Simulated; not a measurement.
Results of a calculation; reference values are marked as such.
Neutral meitnerium, 109 electrons, occupied as [Rn] 5f14 6d7 7d2 (a chosen configuration; the ground configuration is not known). Level of theory: Dirac Kohn-Sham, PW91, spin-unpolarised, spherical densities, finite nucleus; open shells fill j = l - 1/2 first; Fermi nuclear charge, rms radius 6.02 fm (estimated from 0.836 A^(1/3) + 0.57 fm) (a radial shooting solver on a logarithmic mesh with Libxc functionals).

Normalised radial functions P(r) = r R(r) (large component), r in bohr:

r,5f5/2,5f7/2
0.0005508,0.0000,0.0000
0.0007769,0.0000,0.0000
0.001096,0.0000,0.0000
0.001546,0.0000,0.0000
0.00218,0.0000,0.0000
0.003076,0.0000,0.0000
0.004339,0.0000,0.0000
0.00612,0.0001,0.0001
0.008633,0.0004,0.0002
0.01227,0.0012,0.0008
0.01731,0.0037,0.0029
0.02442,0.0113,0.0092
0.03445,0.0324,0.0278
0.0486,0.0861,0.0766
0.06855,0.2030,0.1860
0.09669,0.4054,0.3810
0.1364,0.6388,0.6153
0.1924,0.6952,0.6907
0.2736,0.2900,0.3204
0.3859,-0.5147,-0.4624
0.5443,-1.1737,-1.1364
0.7678,-1.1927,-1.1934
1.083,-0.7488,-0.7735
1.528,-0.3086,-0.3317
2.155,-0.0812,-0.0922
3.04,-0.0122,-0.0149
4.288,-0.0008,-0.0011
6.097,0.0000,0.0000
8.6,0.0000,0.0000
12.13,0.0000,0.0000
17.11,0.0000,0.0000
24.14,0.0000,0.0000

5f5/2: eigenvalue -61.015 eV, 1 radial node at r = 0.313 bohr, <r> = 0.768 bohr, 90 % of the charge inside 1.17 bohr. 5f7/2: eigenvalue -56.101 eV, 1 radial node at r = 0.319 bohr, <r> = 0.788 bohr, 90 % of the charge inside 1.20 bohr.

The calculation behind this took 0.32 s (wall time) on one thread (processor not recorded).
